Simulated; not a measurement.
Reaction (substitution at a C–Si bond): `C[SiH](N)BF` + `[OH][Ga]([Br])[O][SiH3]` → `C[O][Ga]([Br])[O][SiH3]` + `N[SiH2]BF`

Isolated molecules relaxed with PBE0-D4/def2-TZVP; ΔE leaves out vibrations. CCSD(T)/CBS adds triple-zeta CCSD(T) − MP2 to the extrapolated MP2 energy (def2 sets, frozen cores). Functionals use def2-TZVPP. B3LYP here is the variant with VWN-RPA as its local correlation; programs differ in this. For Br, Ga outer-core shells are correlated without core-valence functions, which leaves a few kJ/mol of doubt a bond. Scalar relativity is left out up to krypton. One conformer a species, not always the lowest.

CCSD(T)/CBS gives +25.0 kcal/mol.

(1) Another level gave +22.7 kcal/mol. Which?
A. B3LYP/def2-TZVPP
B. HF/def2-TZVPP
C. SCS-MP2/def2-TZVPP
D. MP2/def2-TZVPP

Largest T1 diagnostic among the species: 0.013.

Answers

(1) A. B3LYP 22.7, HF/def2-TZVPP 21.1, SCS-MP2/def2-TZVPP 23.9, MP2/def2-TZVPP 25.9 kcal/mol.

In def2-TZVPP, CCSD(T) changes the Hartree–Fock value by +2.9 kcal/mol (the triples alone add +0.2 kcal/mol) and MP2 changes it by +4.8 kcal/mol.

CCSD(T)/CBS has its own doubt, a few kJ/mol and more with outer-core shells, so smaller differences from it don't rank the levels.

Wall-clock times of runs on species here: PBE0-D4/def2-TZVP vibrational analysis (2 runs), 56 s to 1.7 min each. They ran on 2 threads of AMD EPYC 7R13 or Arm Neoverse V1, plus one NVIDIA H100 GPU for one of the runs. Shared hosts and GPUs; development build.
